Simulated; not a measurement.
Consider the substitution at a C–Si bond: `CO[SiH](C)N` + `NB(F)[SiH2]Cl` → `CNB(F)[SiH2]Cl` + `CO[SiH2]N`.

Calculated with an electronic-structure code (gas phase, PBE0-D4/def2-TZVP geometries, no zero-point term in ΔE). CCSD(T)/CBS adds triple-zeta CCSD(T) − MP2 to the extrapolated MP2 energy (def2 sets, frozen cores). This one scheme is used for every species. DFT in def2-TZVPP. B3LYP here is the variant with VWN-RPA as its local correlation; programs differ in this. One conformer a species, not always the lowest.

`CO[SiH](C)N`:

```xyz
14

C    -0.687   -1.876    0.273
O     0.228   -1.059    0.957
Si    0.491    0.524    0.573
C     1.157    0.686   -1.160
N    -0.902    1.512    0.663
H    -0.341   -2.107   -0.743
H    -1.676   -1.409    0.204
H    -0.789   -2.817    0.819
H     1.464    0.940    1.610
H     2.019    0.031   -1.302
H     1.471    1.713   -1.361
H     0.405    0.413   -1.906
H    -1.397    1.689    1.520
H    -1.443    1.761   -0.147
```

`NB(F)[SiH2]Cl`:

Cartesian coordinates in Å:
```
N 0.728 -0.260 1.425
B 0.588 -0.613 0.092
F 1.327 -1.618 -0.403
Si -0.716 0.364 -1.115
Cl -1.642 1.836 0.020
H 0.194 0.487 1.836
H 1.365 -0.723 2.054
H -0.057 1.042 -2.260
H -1.787 -0.515 -1.649
```

`CNB(F)[SiH2]Cl`:

Z-matrix (Å, degrees):
```
C
N 1 1.447
H 1 1.093 2 111.2
H 1 1.093 2 111.2 3 120.8
H 1 1.089 2 109.3 3 -119.6
B 2 1.385 1 126.8 3 119.7
H 2 1.009 1 115.4 3 -60.3
Si 6 2.024 2 120.3 1 179.9
F 6 1.345 2 119.8 1 -0.0
Cl 8 2.080 6 107.4 2 0.2
H 8 1.486 6 113.6 2 -117.8
H 8 1.486 6 113.6 2 118.2
```

`CO[SiH2]N`:

Cartesian coordinates in Å:
```
C 0.198 -0.178 1.710
O -0.681 0.468 0.823
Si -0.311 0.738 -0.757
N -0.052 -0.644 -1.724
H 0.361 -1.224 1.423
H 1.172 0.325 1.752
H -0.242 -0.159 2.708
H 0.962 1.506 -0.834
H -1.485 1.486 -1.255
H 0.863 -1.032 -1.872
H -0.784 -1.286 -1.975
```

(1) Is it downhill or uphill in electronic energy at CCSD(T)/CBS, and by how much? (Estimate.)

(2) What do these levels give: PBE-D4, r2SCAN-D4, r2SCAN, B3LYP, MP2/def2-TZVPP, HF/CBS(def2)? (Estimate.)

Largest T1 diagnostic among the species: 0.012.

Answers

(1) The calculation gave: Uphill: ΔE = +75.9 kJ/mol.

(2) The calculation gave: PBE-D4 74.2, r2SCAN-D4 79.1, r2SCAN 78.6, B3LYP 70.6, MP2/def2-TZVPP 77.6, HF/CBS(def2) 68.3 kJ/mol.

In def2-TZVPP, CCSD(T) changes the Hartree–Fock value by +5.3 kJ/mol (the triples alone add +0.1 kJ/mol) and MP2 changes it by +8.9 kJ/mol. The D4 term adds +3.1 kJ/mol with B3LYP and +1.7 kJ/mol with PBE0; it sums over pairs of atoms, weighted by their polarisabilities, and B3LYP, whose exchange is more repulsive, gets the larger term.

Wall-clock times of runs on species here (9 to 14 atoms): PBE-D4/def2-TZVPP single point (4 runs), 2.2 to 2.9 s each on 2 to 4 threads, plus one NVIDIA H100 GPU for 2 of the runs; PBE0-D4/def2-TZVPP single point (4 runs), 2.8 to 3.4 s each on 2 to 4 threads, plus one NVIDIA H100 GPU for 2 of the runs; r2SCAN-D4/def2-TZVPP single point (4 runs), 3.2 to 4.9 s each on 2 to 4 threads, plus one NVIDIA H100 GPU for 2 of the runs; CCSD(T)/def2-TZVPP single point (4 runs), 3.7 s to 1.9 min each on 2 to 4 threads, plus one NVIDIA H100 GPU for 3 of the runs; PBE0-D4/def2-TZVP relaxation (4 runs), 15 to 40 s each on 2 to 4 threads, plus one NVIDIA H100 GPU for 3 of the runs. They ran on AMD EPYC 7R13 or Arm Neoverse V1. The hosts and some GPUs were shared, so the times are rough. The program was a development build.
